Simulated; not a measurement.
A set of 12 reactions (group exchange), with CCSD(T)/CBS values in kJ/mol:

```csv
reaction,ΔE
`N[SiH]([SiH3])Cl` + `[AlH3]` → `N[SiH]([AlH2])[SiH3]` + HCl,115.5
`CCC(C)O` + `F[SiH]` → `CC[Si]F` + `CCO`,-27.8
`[NH2][AlH][AlH2]` + `C[SiH3]` → `C[SiH2][AlH][AlH2]` + NH₃,96.7
`C#C/C=C/F` + SiH₄ → `C#C/C=C\[SiH3]` + H–F,-80.7
`CC[O][InH][CH3]` + `CCCCO` → `[CH3][InH][CH2]O` + `CCCOCC`,130.8
`O[SiH2][SiH2]CCl` + `[SiH3][SnH3]` → `[SiH3][SnH2][CH2]Cl` + `O[SiH2][SiH3]`,8.6
`[CH3][AlH][SiH3]` + `CCC(=O)CC(C)=O` → `[CH3][AlH][SiH2]C` + `CC(=O)CC(C)=O`,-31.0
`BCC=N` + `N[SiH](F)[SiH2]O` → `B[SiH2][SiH](N)F` + `N=CCO`,169.7
`NC[SiH2]P` + `CC[NH][AlH2]` → `[AlH2][SiH2]P` + `CCNCN`,130.9
`C[O][GeH2][C]#N` + `F/C=C\S` → `N#[C][GeH2][SH]` + `CO/C=C/F`,5.2
`C[Se]B(C)F` + `BC` → `CBB(C)F` + `C[SeH]`,98.4
`C/C=C\BCl` + `CF` → `C/C=C/CF` + `BCl`,53.7
```

Gas-phase electronic energies from the program, PBE0-D4/def2-TZVP geometries. CCSD(T)/CBS adds triple-zeta CCSD(T) − MP2 to the extrapolated MP2 energy (def2 sets, frozen cores). This one scheme is used for every species. Double bonds are as drawn, so ΔE can hold a change between cis and trans. Functionals use def2-TZVPP. B3LYP here is the variant with VWN-RPA as its local correlation; programs differ in this. Elements past krypton have def2 core potentials. For Ge, In, Se, Sn outer-core shells are correlated without core-valence functions, which leaves a few kJ/mol of doubt a bond. Scalar relativity is left out up to krypton. One conformer a species, not always the lowest.

**Question.** Give the mean, mean absolute and largest difference (level minus CCSD(T)/CBS, kJ/mol) for: PBE-D4, r2SCAN-D4, PBE0-D4, B3LYP-D4, ωB97X-V, ωB97M-V, B2PLYP, r2SCAN, PBE0, HF/def2-TZVPP, HF/def2-QZVPP, MP2/def2-QZVPP, SCS-MP2/def2-QZVPP, HF/CBS(def2). (An estimate is asked.)

**Answer.** The calculation gave: 
```tsv
level	mean	mean absolute	largest
PBE-D4	-6.9	11.9	-23.5
r2SCAN-D4	-0.6	5.7	19.6
PBE0-D4	-5.7	9.8	-16.4
B3LYP-D4	0.0	5.3	18.0
ωB97X-V	-0.3	6.0	21.5
ωB97M-V	1.5	5.8	16.4
B2PLYP	2.0	4.7	17.4
r2SCAN	-0.6	5.9	21.6
PBE0	-5.6	10.5	20.3
HF/def2-TZVPP	5.0	10.0	30.9
HF/def2-QZVPP	5.5	9.9	30.6
MP2/def2-QZVPP	4.1	6.4	11.8
SCS-MP2/def2-QZVPP	4.4	4.6	11.6
HF/CBS(def2)	5.6	9.9	30.5
```

The largest T1 diagnostic in the set is 0.015, for `F[SiH]` (customary mark 0.02).

CCSD(T)/CBS is a level of theory with its own doubt, and the functionals carry their triple-zeta basis error, so these figures describe this set and don't rank the functionals.

Wall-clock times of runs on species here (2 to 18 atoms): PBE-D4/def2-TZVPP single point (48 runs), 0.2 to 9 s each on 2 to 8 threads, plus one NVIDIA H100 GPU for 3 of the runs; wB97X-V/def2-TZVPP single point (48 runs), 0.4 to 15 s each on 2 to 8 threads, plus one NVIDIA H100 GPU for 3 of the runs; wB97M-V/def2-TZVPP single point (48 runs), 0.55 to 22 s each on 2 to 8 threads, plus one NVIDIA H100 GPU for 3 of the runs; PBE0-D4/def2-TZVP vibrational analysis (37 runs), 1.2 s to 5.4 min each on 2 to 8 threads, plus one NVIDIA H100 GPU for one of the runs. They ran on various AMD EPYC, Arm Neoverse and Intel Xeon processors (where recorded). Some hosts and some GPUs were shared with other jobs. The program was a development build.
